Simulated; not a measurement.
trans-OsMe2(PF3)4 (C₂H₆F₁₂OsP₄). The state is a singlet with charge 0. Geometry r2SCAN-D4/def2-SVP.

Cartesian coordinates in Å:
```
C -0.552 -0.998 1.960
C 0.577 0.995 -1.953
F 1.698 -2.087 -1.880
F 2.169 -2.569 0.414
F 3.162 -0.649 -0.614
F -2.730 1.697 1.087
F -2.556 1.606 -1.296
F -1.134 3.087 -0.030
F 2.398 0.546 2.182
F 0.549 2.062 2.495
F 2.170 2.478 0.787
F -1.838 -1.605 -2.357
F -2.910 -1.511 -0.221
F -1.088 -3.047 -0.600
Os -0.003 -0.001 0.000
P 1.737 -1.335 -0.484
P -1.606 1.571 -0.027
P 1.280 1.280 1.326
P -1.442 -1.515 -0.822
H 0.252 -0.915 2.709
H -0.731 -2.077 1.840
H -1.460 -0.553 2.393
H 0.402 2.082 -1.929
H 0.007 0.580 -2.796
H 1.648 0.875 -2.181
```

In the def2 sets Os takes a core potential; there is no spin–orbit coupling. B3LYP takes the VWN-RPA correlation. Single mean-field runs in def2-TZVP are fitted with def2-universal-jkfit. Another isomer (singlet) lies 0.62 eV lower at PBE0-D4/def2-TZVP; other spin states weren't run for this one.

Task: Estimate the orbital energies around the gap (eV) with PBE-D4/def2-SVP, PBE-D4/def2-TZVP, r2SCAN-D4/def2-TZVP, B3LYP-D4/def2-TZVP, PBE0-D4/def2-SVP.

Result: 
```
orbital  PBE-D4/def2-SVP  PBE-D4/def2-TZVP  r2SCAN-D4/def2-TZVP  B3LYP-D4/def2-TZVP  PBE0-D4/def2-SVP
 HOMO−5            -8.63             -8.78                -9.15              -10.11            -10.27
 HOMO−4            -8.54             -8.62                -8.89               -9.66            -10.01
 HOMO−3            -8.35             -8.40                -8.71               -9.48             -9.86
 HOMO−2            -6.60             -6.67                -6.92               -7.76             -8.06
 HOMO−1            -6.60             -6.66                -6.91               -7.76             -8.05
   HOMO            -6.17             -6.39                -6.61               -7.27             -7.40
   LUMO            -1.91             -2.03                -1.76               -1.33             -1.04
 LUMO+1            -1.67             -1.95                -1.76               -1.30             -0.96
 LUMO+2            -1.66             -1.93                -1.74               -1.29             -0.94
 LUMO+3            -1.59             -1.86                -1.67               -1.24             -0.88
 LUMO+4            -1.18             -1.47                -1.21               -0.80             -0.40
 LUMO+5            -0.91             -1.22                -0.88               -0.52              0.00
```

Wall time of the runs with 25 atoms in the input: PBE-D4/def2-SVP single point, 6.5 s; PBE0-D4/def2-SVP single point, 7.5 s; PBE-D4/def2-TZVP single point, 8.5 s; r2SCAN-D4/def2-TZVP single point, 8.5 s; B3LYP-D4/def2-TZVP single point, 9.5 s. They ran on one NVIDIA H100 GPU, with 2 threads of AMD EPYC 7R13. Launch command: `dft run in.yaml --threads 2 --pin off --events-out ev --progress --plain --max-ram 32768MiB --backend cuda --devices 0, --max-vram 18GiB`. This isn't a like-for-like benchmark. The hosts and some GPUs were shared with other jobs. The program was a development build.
